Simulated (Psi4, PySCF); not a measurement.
Input for Psi4:
```
memory 2 GB

molecule {
1 1
  Si    1.99021143    0.48810223   -0.27569413
  Si    0.02973324   -0.83196335   -0.18771791
  Si   -1.95702212    0.31208490    0.45284327
  H     3.42755488    0.24164392   -0.08415758
  H     2.00307832    1.91755025   -0.60949375
  H     0.09035199   -1.37894484   -1.55796462
  H     0.50634798   -1.92392707    0.68489403
  H    -3.04730110   -0.65603819    0.44410341
  H    -2.15722693    1.38834973   -0.51630882
  H    -1.70372071    0.85623309    1.78689012
}

set basis 6-31g**
set freeze_core true
set mp2_type conv
set scf_type pk
set puream true
set d_convergence 1e-8

energy('mp2')
print_variables()
```

Task: Give the equivalent PySCF input.

Result: One answer among several that fit: 
```python
from pyscf import gto, scf, mp

mol = gto.M(
    atom='''
Si    1.99021143    0.48810223   -0.27569413
Si    0.02973324   -0.83196335   -0.18771791
Si   -1.95702212    0.31208490    0.45284327
H     3.42755488    0.24164392   -0.08415758
H     2.00307832    1.91755025   -0.60949375
H     0.09035199   -1.37894484   -1.55796462
H     0.50634798   -1.92392707    0.68489403
H    -3.04730110   -0.65603819    0.44410341
H    -2.15722693    1.38834973   -0.51630882
H    -1.70372071    0.85623309    1.78689012
''',
    basis='6-31g**',
    charge=1,
    verbose=4,
)

mf = scf.RHF(mol)
mf.kernel()

pt = mp.MP2(mf, frozen=15)
pt.kernel()
print('E(MP2) = %.10f' % pt.e_tot)
```

Both were run: Psi4 gave -870.781849 Eh and PySCF -870.781849 Eh, 0.000 mEh apart.
